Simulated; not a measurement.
Coulomb parameter of the 6d shell of the lawrencium ion Lr+ in the model configuration [Rn] 5f14 6d1 7s1, as a second difference U = [E(n + 0.25) + E(n - 0.25) - 2 E(n)] / (0.25)^2 with all orbitals relaxed. "Bare": the charge of the atom changes with n. "Screened": the 7s shell takes up the change at fixed total charge, which measures U(6d,6d) + U(7s,7s) - 2 U(6d,7s). All-electron calculation, Dirac Kohn-Sham, LDA (Slater exchange, Perdew-Wang correlation), spin-unpolarised, spherical densities, point nucleus; open shells are shared between the two j in proportion to 2j + 1. Program: a radial shooting solver on a logarithmic mesh with Libxc functionals. Estimate both.

Answer. U(bare) = 7.381 eV, U(screened by 7s) = 0.166 eV.

Timing: 5 timed runs behind this took 0.18 to 0.19 s of wall time each (median 0.19 s), on one thread (processor not recorded).
